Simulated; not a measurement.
Calculated with an electronic-structure code (gas phase, PBE0-D4/def2-TZVP geometries, no zero-point term in ΔE). CBS: MP2 limit from def2 TZ/QZ plus the TZ coupled-cluster correction, frozen cores. For Br outer-core shells are correlated without core-valence functions, which leaves a few kJ/mol of doubt a bond. Scalar relativity is left out up to krypton. One conformer a species, not always the lowest. Close contacts that the SMILES don't draw, and that count in the energies: Br···B 2.47 Å in `CBCBr`.

Consider the redistribution: `CBC` + `[SiH3]CCBr` → `CBCBr` + `CC[SiH3]`.

| level | ΔE (kJ/mol) |
| --- | --- |
| HF/def2-TZVPP | 8.9 |
| SCS-MP2/def2-QZVPP | 0.0 |

(1) What does CCSD(T)/CBS give? (An estimate is asked.)

Largest T1 diagnostic among the species: 0.010.

## Answers

(1) The calculation gave: -0.9 kJ/mol. The listed levels differ from it by 9.8, 0.9 kJ/mol.

In def2-TZVPP, CCSD(T) changes the Hartree–Fock value by −11.3 kJ/mol (the triples alone add −2.1 kJ/mol) and MP2 changes it by −11.5 kJ/mol.

CCSD(T)/CBS has its own doubt, a few kJ/mol and more with outer-core shells, so smaller differences from it don't rank the levels.

Wall-clock times of runs on species here (10 to 11 atoms): PBE0-D4/def2-TZVPP single point (4 runs), 2.4 to 3 s each; PBE0-D4/def2-TZVP vibrational analysis (3 runs), 88 s to 2.2 min each. They ran on 2 to 4 threads of Arm Neoverse V1 or Arm Neoverse V2 (where recorded). Some hosts were shared with other jobs. The program was a development build.
